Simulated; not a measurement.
`[SiH3]CC[SiH3]` + `C[SiH2]O` → `C[SiH2]O[SiH3]` + `CC[SiH3]`  (ligand exchange at the Si–C bond)

Computed with an electronic-structure code on PBE0-D4/def2-TZVP structures; ΔE is electronic, products minus reactants. CCSD(T)/CBS is the MP2 limit (def2-TZVPP, def2-QZVPP) plus CCSD(T) − MP2 in def2-TZVPP, frozen cores. This one scheme is used for every species. Each species was taken in one conformer, which may not be the lowest.

```json
{"species": "`[SiH3]CC[SiH3]`", "CCSD(T)/CBS(def2) energy (Eh)": "-660.27249"}
{"species": "`C[SiH2]O`", "CCSD(T)/CBS(def2) energy (Eh)": "-405.96945"}
{"species": "`C[SiH2]O[SiH3]`", "CCSD(T)/CBS(def2) energy (Eh)": "-696.28988"}
{"species": "`CC[SiH3]`", "CCSD(T)/CBS(def2) energy (Eh)": "-369.99568"}
```

Problem. Work out ΔE.

Solution. ΔE = (-696.28988) + (-369.99568) − (-660.27249) − (-405.96945) = -0.04362 Eh = -114.5 kJ/mol.

Largest T1 diagnostic among the species: 0.011.

In def2-TZVPP, CCSD(T) changes the Hartree–Fock value by +25.3 kJ/mol (the triples alone add +3.7 kJ/mol) and MP2 changes it by +24.4 kJ/mol. From PBE to PBE0 (25 % exact exchange), in def2-TZVPP and without D4, ΔE moves by −6.1 kJ/mol.

Wall times of runs on species here (9 to 14 atoms): PBE0-D4/def2-TZVPP single point (4 runs), 2.4 to 6.5 s each on 2 to 4 threads; PBE0-D4/def2-TZVP vibrational analysis (3 runs), 1.7 to 6.1 min each on 2 threads. The processor was AMD EPYC 7B13 (where recorded). Some hosts were shared with other jobs. The program was a development build.
